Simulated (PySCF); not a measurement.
**Electric field gradients and quadrupole coupling constants**

[Cu(C2H2)2]+, C₄H₄Cu (charge +1 and singlet state).
Geometry (PBE0-D3(BJ)/def2-SVP, Å), atoms numbered from 1 in this order:
```
atom  x, y, z in Å
Cu1    0.0153   -0.0100   -0.0030
C2    -0.1528    0.5253    1.9980
C3     0.1977   -0.6513    1.9698
H4    -0.4568    1.5453    2.2068
H5     0.5025   -1.6803    2.1276
C6     0.5945    0.2270   -1.9870
C7    -0.5802   -0.1313   -1.9914
H8     1.6175    0.5392   -2.1675
H9    -1.6050   -0.4334   -2.1790
```

Field gradients from the PBE0/pcSseg-1 (pcSseg-2 on Cu) density (PySCF, non-relativistic), principal values in atomic units, ordered |Vxx| ≤ |Vyy| ≤ |Vzz|:

```csv
atom,Vxx,Vyy,Vzz
Cu1,0.4317,0.4405,-0.8721
```

Question: Find the asymmetry η = (Vxx − Vyy)/Vzz and the couplings χ = eQV/h (234.96 MHz × Q in barn × V in au), with Q(63Cu) = −0.22 b.

Answer: 
```csv
atom,environment,nucleus,η,χzz (MHz),χxx (MHz),χyy (MHz)
Cu1,copper bonded to 4 C,63Cu,0.01,45.08,-22.31,-22.77
```

The gradient is axial or nearly so (η below 0.05) at Cu1. 

Question: What is Vzz at Cu1 in SI units (1 au = 9.71736 × 10²¹ V/m²)?

Answer: -0.8721 au = -8.475 × 10²¹ V/m².

Question: And the gradient at the other heavy atoms, for which no coupling is worked out here?

Answer: 
| atom | environment | Vzz (au) | η |
| --- | --- | --- | --- |
| C2 | carbon bonded to C, Cu and H | -0.413 | 0.43 |
| C3 | carbon bonded to C, Cu and H | -0.415 | 0.43 |
| C6 | carbon bonded to C, Cu and H | -0.414 | 0.43 |
| C7 | carbon bonded to C, Cu and H | -0.414 | 0.43 |

Isolated species at its PBE0-D3(BJ)/def2-SVP geometry, gas phase. With a basis this small, the couplings can be 20 % off. Field gradients at transition-metal nuclei can change strongly with the functional.

The run behind these numbers computed NMR shieldings as well. Hardware: an Arm Neoverse V1 with one thread, no GPU, shared host. Cost: 23 s wall (grids of density and orbitals included), 0.90 GiB resident at most.
